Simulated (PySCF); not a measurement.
Species: C₅H₉FO₃Si.
SMILES with atom numbers: `[CH3:1][C:2](=[O:3])[C@@H:4]1[C@H:5]([O:6][SiH3:7])[O:8][C@H:9]1[F:10]`

Geometry (GFN2-xTB, Å), atoms numbered from 1 in this order:
```
atom  x, y, z in Å
C1    -1.7847   -1.5331   -0.2680
C2    -1.1241   -0.6036    0.7046
O3    -0.7646   -0.9204    1.8076
C4    -0.8921    0.7915    0.1585
C5     0.2997    0.9104   -0.8380
O6     0.9342   -0.2360   -1.1679
Si7    2.3050   -0.7694   -0.4168
O8     1.0167    1.7172    0.0945
C9    -0.0311    1.7099    1.0242
F10   -0.5608    2.9579    1.1784
H11   -1.9578   -2.5002    0.1959
H12   -2.7247   -1.1144   -0.6198
H13   -1.1227   -1.6503   -1.1255
H14   -1.8165    1.2457   -0.1943
H15    0.0665    1.4722   -1.7541
H16    2.0783   -0.9886    1.0088
H17    3.3971    0.1711   -0.6372
H18    2.4150   -2.0058   -1.1787
H19    0.2567    1.3555    2.0204
```

NICS is the negative of the GIAO shielding at a point without a nucleus: at the ring centre (0) and 1 Å above and below it (1); zz is the component along the ring normal. Level: GIAO PBE0/pcSseg-1 (PySCF, non-relativistic, gas phase) on the GFN2-xTB geometry, one conformer.

Ring bond lengths (Å), with Mayer bond orders in brackets: C4–C5 1.558 (0.93), C5–O8 1.426 (0.93), O8–C9 1.401 (0.96), C9–C4 1.528 (0.99).

Q: Give the NICS values of each ring in ppm.

A: 
```csv
ring,type,NICS(0),"NICS(1), two faces","NICS(1)zz, two faces",rms pucker (Å),"centre to ring atoms, mean (Å)"
C4–C5–O8–C9,4-membered ring with O; formal bonds all single,-1.6,0.0 / -0.7,3.0 / 4.0,0.01,1.04
```

Q: What do they say, and how far can they be read as aromaticity?

A: 
- C4–C5–O8–C9: mean NICS(1)zz 3.5 ppm, deshielded. C4, C5, C9 have four or more neighbours; no verdict on aromaticity is drawn.

Q: How shielded are the nuclei of the rings and their hydrogens (means over atoms taken as equivalent)?

A: 
| atoms | environment | σ isotropic (ppm) | principal values of the symmetric part, first atom (ppm) |
| --- | --- | --- | --- |
| C4 | sp3 carbon next to a carbonyl | 123.2 | 103.5, 118.3, 147.9 |
| C5 | sp3 carbon bearing two oxygens | 87.2 | 66.8, 89.2, 105.7 |
| O8 | cyclic ether oxygen | 183.3 | 134.6, 146.0, 269.2 |
| C9 | sp3 C–F carbon | 73.0 | 50.2, 70.9, 97.8 |
| H14 | methine hydrogen | 28.16 | 24.8, 29.2, 30.6 |
| H15 | methine hydrogen | 25.35 | 21.4, 26.0, 28.6 |
| H19 | methine hydrogen | 24.97 | 21.2, 26.6, 27.1 |

The run took 69 s (with the writing of density and orbital grids) on one thread of an Arm Neoverse V1, shared host with 64 logical CPUs at a one-minute load of 76, and the process peaked at 1.1 GiB of memory. This is the whole shielding run at PBE0/pcSseg-1, SCF included.
